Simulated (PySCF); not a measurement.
Level of theory: B3LYP-D3(BJ)/def2-TZVP // B3LYP-D3(BJ)/def2-SVP (PySCF 2.14.0). Isolated molecules, 0 K electronic values unless said otherwise. B3LYP has the VWN-RPA correlation part, as in Gaussian. Delta-SCF ions had no search for a lower state. Excitations are Tamm–Dancoff values on a coarser integration grid. The basis has no diffuse functions, so Rydberg states are missing or too high.

Reference species: [Al(F)3(NH3)] (neutral, multiplicity 1).

```json
{
 "vertical ionisation energy (Delta-SCF)": "12.78 eV",
 "S1 excitation (TDA)": "8.21 eV",
 "HOMO–LUMO gap": "9.12 eV",
 "T1 excitation (TDA)": "8.14 eV"
}
```

After one change: the vertical ionisation energy (Delta-SCF) falls by 1.45 eV; the S1 excitation (TDA) increases by 0.08 eV; the HOMO–LUMO gap increases by 0.09 eV; the T1 excitation (TDA) falls by 0.13 eV.

Q: Name the change that produced these shifts. The new species is one of these.
(A) [Al(F)3(CH3CN)]
(B) [Al(F)3(O(CH3)2)]
(C) [Al(F)3(N(CH3)3)]
(D) [Al(F)3(pyridine)]

A: C, [Al(F)3(N(CH3)3)]
